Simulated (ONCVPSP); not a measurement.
**Building the ONCV potential for thulium (Tm) (PBEsol, scalar-relativistic).**

* Element: thulium
* Generator: ONCVPSP 4.0.1
* Type: optimised norm-conserving Vanderbilt (ONCV)
* Functional: PBEsol
* Relativity: scalar-relativistic
* Frozen core: [Kr] 4d10
* Valence charge: 23
* Reference configuration: 4f13 5s2 5p6 5d0.5 6s1.5
* Partial waves: 5s+6s: rc 1.95 bohr, ncon 3, nbas 6, qcut 5.2 1/bohr, 2 projectors; 5p: rc 1.70 bohr, ncon 4, nbas 7, qcut 6.3 1/bohr, 1 projector; 5d: rc 2.35 bohr, ncon 3, nbas 6, qcut 4.5 1/bohr, 2 projectors, debl 0.9 Ha; 4f: rc 1.15 bohr, ncon 4, nbas 9, qcut 12.1 1/bohr, 2 projectors, debl 0.4 Ha
* Local potential: polynomial inside 0.90 bohr (lpopt 5, dvloc0 3 Ha)
* Core correction: none

All-electron outer shells of the reference configuration (PBEsol, scalar-relativistic, ld1.x):

```
shell  level (eV)  outermost node (bohr)  outermost maximum (bohr)
   4d     -171.24                   0.24                      0.50
   5s      -53.13                   0.59                      1.10
   5p      -26.67                   0.63                      1.26
   6s       -3.85                   1.49                      3.33
   4f       -2.88                      –                      0.50
   5d       -0.74                   0.72                      2.15
```

Does the generator finish with these settings?

Yes, a potential is produced and its reference levels are reproduced.

Estimate the cutoffs (Ha) at which the residual kinetic energy of the hardest occupied pseudo-wave falls to 1 and 0.1 mHa per electron.

180 Ha and 327 Ha.

What does a ghost test show?

Ghosts flagged at negative energy: s at -114.6 eV; GHOST(+) flagged for p at 1.09 eV, d at 13.4 eV. A true bound ghost makes a file unfit for plane-wave use.

Which valence shell sets the plane-wave cutoff?

4f: 180 Ha for 1 mHa per electron, against 16 Ha for 5p.

Tests left out (the all-electron energies of this program are off by 10 to 40 meV for near-neutral 4f atoms).

Run time: the ONCVPSP run behind this took 5.7 s (wall time) on one thread (processor not recorded).
